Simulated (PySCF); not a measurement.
Molecule: SMILES O=C1C(C#N)C(=O)CC1, C6H5NO2.

Geometry (Å), atoms numbered from 1 in this order:
```xyz
14

N     2.5127    0.7827    1.4627
C     1.9046    0.3684    0.5891
C     1.1001   -0.1468   -0.4906
C     0.1008    0.9391   -0.8974
O     0.3001    1.7886   -1.7123
C    -1.1596    0.7273   -0.0900
C    -1.0836   -0.6773    0.5042
C     0.2315   -1.2789    0.0640
O     0.5521   -2.4274    0.1228
H     1.7584   -0.4617   -1.3045
H    -1.1902    1.5014    0.6804
H    -2.0309    0.8754   -0.7284
H    -1.0949   -0.6694    1.5964
H    -1.9018   -1.3219    0.1815
```

Frames of a GFN2-xTB Langevin trajectory at 200 K; GIAO PBE0/pcSseg-1 shieldings in PySCF, gas phase, non-relativistic; equivalent atoms averaged within each frame.

Chemical shifts δ = σref − σ; 15N (267.73 ppm) against NH3; TMS for 13C (186.93 ppm), 1H (31.72 ppm); 17O (336.08 ppm) vs H2O, all at this level. The references are static minima.

**Question.** How do the shifts (ppm) fluctuate along the trajectory?

**Answer.** 
```
         time (fs)     N1  C4/C8     C2    C3  C6/C7  O5/O9   H10  H11/H13  H12/H14
optimised geometry  310.7  206.5  115.0  48.0   38.8  685.9  3.28     3.37     2.89
               250  299.7  205.0  113.2  46.4   42.0  677.9  4.23     3.23     3.22
               425  317.5  198.8  121.5  49.6   40.1  648.3  3.90     3.14     3.13
               625  303.6  208.4  114.6  46.7   37.6  669.4  3.78     2.91     2.90
               800  311.5  206.0  117.1  51.9   41.8  694.0  3.96     3.88     3.53
              1000  322.4  207.8  120.2  47.3   38.8  691.3  2.22     3.14     2.88
    mean of frames  310.9  205.2  117.3  48.4   40.1  676.2  3.62     3.26     3.13
standard deviation    9.4    3.8    3.5   2.3    1.9   18.5  0.80     0.37     0.27
```

5 frames give an uncertainty of the mean of about the standard deviation over 2.2 at best, since frames this close in time may not be independent; classical motion lacks zero-point vibration, and the reference would need the same averaging.

Time and hardware: 6 timed runs behind this (PBE0/pcSseg-1 NMR shielding; inputs of 14 atoms) took 26 to 49 s of wall time each (median 29 s), on one thread of Arm Neoverse V1 or Intel Xeon at 2.5 GHz. The hosts were shared with other jobs.
